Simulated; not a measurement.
Values are calculated unless marked as measured or tabulated.
Species: the germanium ion Ge2+. Configuration: [Ar] 3d10 5s2 (not the ground configuration). Level of theory: Dirac Kohn-Sham, PBEsol, spin-unpolarised, spherical densities, finite nucleus; Fermi nuclear charge, rms radius 4.0742 fm (a radial shooting solver on a logarithmic mesh with Libxc functionals).

Normalised radial functions P(r) = r R(r) (large component), r in bohr:

| r | 2p3/2 | 3p3/2 |
|---|---|---|
| 0.004276 | 0.0165 | 0.0064 |
| 0.005703 | 0.0286 | 0.0112 |
| 0.007546 | 0.0485 | 0.0189 |
| 0.01006 | 0.0825 | 0.0322 |
| 0.01342 | 0.1387 | 0.0540 |
| 0.01776 | 0.2261 | 0.0879 |
| 0.02369 | 0.3653 | 0.1416 |
| 0.0316 | 0.5729 | 0.2212 |
| 0.04181 | 0.8548 | 0.3275 |
| 0.05576 | 1.2274 | 0.4634 |
| 0.07437 | 1.6504 | 0.6052 |
| 0.0984 | 2.0292 | 0.7024 |
| 0.1312 | 2.2531 | 0.6828 |
| 0.175 | 2.1736 | 0.4560 |
| 0.2316 | 1.7663 | 0.0041 |
| 0.3089 | 1.1375 | -0.6079 |
| 0.412 | 0.5469 | -1.1389 |
| 0.5451 | 0.1877 | -1.3398 |
| 0.7271 | 0.0391 | -1.1545 |
| 0.9697 | 0.0044 | -0.7401 |
| 1.293 | 0.0002 | -0.3443 |
| 1.711 | 0.0000 | -0.1127 |
| 2.283 | 0.0000 | -0.0219 |
| 3.044 | 0.0000 | -0.0022 |
| 4.028 | 0.0000 | -0.0001 |
| 5.372 | 0.0000 | 0.0000 |
| 7.165 | 0.0000 | 0.0000 |
| 9.481 | 0.0000 | 0.0000 |
| 12.65 | 0.0000 | 0.0000 |

2p3/2: eigenvalue -1220.7 eV, 0 radial nodes, <r> = 0.185 bohr, 90 % of the charge inside 0.302 bohr. 3p3/2: eigenvalue -147.42 eV, 1 radial node at r = 0.232 bohr, <r> = 0.650 bohr, 90 % of the charge inside 0.999 bohr.

Cost: the calculation behind this took 0.11 s (wall time) on one thread (processor not recorded).
